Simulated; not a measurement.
Consider the redistribution: `CBO[SiH2]C` + `BNC` → `CBNC` + `BO[SiH2]C`.

Computed with an electronic-structure code on PBE0-D4/def2-TZVP structures; ΔE is electronic, products minus reactants. CCSD(T)/CBS is the MP2 limit (def2-TZVPP, def2-QZVPP) plus CCSD(T) − MP2 in def2-TZVPP, frozen cores. DFT in def2-TZVPP. HSE06 is defined as in plane-wave codes. One conformer a species, not always the lowest.

| level | ΔE (kJ/mol) | difference from CCSD(T)/CBS |
| --- | --- | --- |
| BLYP-D4 | 11.2 | 1.1 |
| r2SCANh-D4 | 11.6 | 1.5 |
| HSE06-D4 | 11.1 | 1.0 |
| ωB97M-V | 10.8 | 0.7 |
| PBE | 11.5 | 1.4 |
| BLYP | 11.4 | 1.3 |
| r2SCAN0 | 11.2 | 1.1 |
| BHLYP | 10.5 | 0.4 |
| CAM-B3LYP | 11.1 | 1.0 |
| RPA@PBE/def2-TZVPP | 9.0 | -1.1 |
| CCSD/def2-SVP | 9.8 | -0.3 |
| CCSD(T)/def2-SVP | 9.9 | -0.2 |
| SCS-MP2/def2-TZVPP | 9.3 | -0.8 |
| CCSD/def2-TZVPP | 10.0 | -0.1 |
| CCSD(T)/def2-TZVPP | 10.1 | 0.0 |
| HF/def2-QZVPP | 9.3 | -0.8 |
| CCSD(T)/CBS | 10.1 | 0 |

Largest T1 diagnostic among the species: 0.012.

Leaving LDA and LC-ωPBE aside and taking each functional with its dispersion term where it has one, the values, not all of them listed here, spread over 2.0 kJ/mol, from PBE-QIDH to B97M-V.

CCSD(T)/CBS has its own doubt, a few kJ/mol and more with outer-core shells, so smaller differences from it don't rank the levels.

Wall-clock times of runs on species here (9 to 14 atoms): LC-wPBE/def2-TZVPP single point (3 runs), 0.85 to 3.2 s each; PBE0-D4/def2-TZVP vibrational analysis (4 runs), 28 s to 3.5 min each. They ran on 2 to 4 threads of various AMD EPYC, Arm Neoverse and Intel Xeon processors (where recorded). Some hosts were shared, and the program was a development build.
